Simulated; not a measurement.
Removal energies from the seaborgium ion Sg6+, [Rn] 5f14, by Delta-SCF beside the eigenvalue of the level emptied. Method: scalar-relativistic Kohn-Sham, PBEsol, spin-polarised, spherical densities, finite nucleus; Fermi nuclear charge, rms radius of each element as measured or else 0.836 A^(1/3) + 0.57 fm; computed with a radial shooting solver on a logarithmic mesh with Libxc functionals. Open shells are filled with parallel spins first.

removed from          final configuration  Delta-SCF (eV)  -eigenvalue (eV)
5f                              [Rn] 5f13          109.76            99.038
6p                          [Hg] 5f14 6p5          115.52            107.65
6s            [Xe] 4f14 5d10 5f14 6s1 6p6          168.81            159.66
5d             [Xe] 4f14 5d9 5f14 6s2 6p6          274.62            262.84

Cost: 5 timed runs behind this took 0.43 to 0.46 s of wall time each (median 0.43 s), on one thread (processor not recorded).
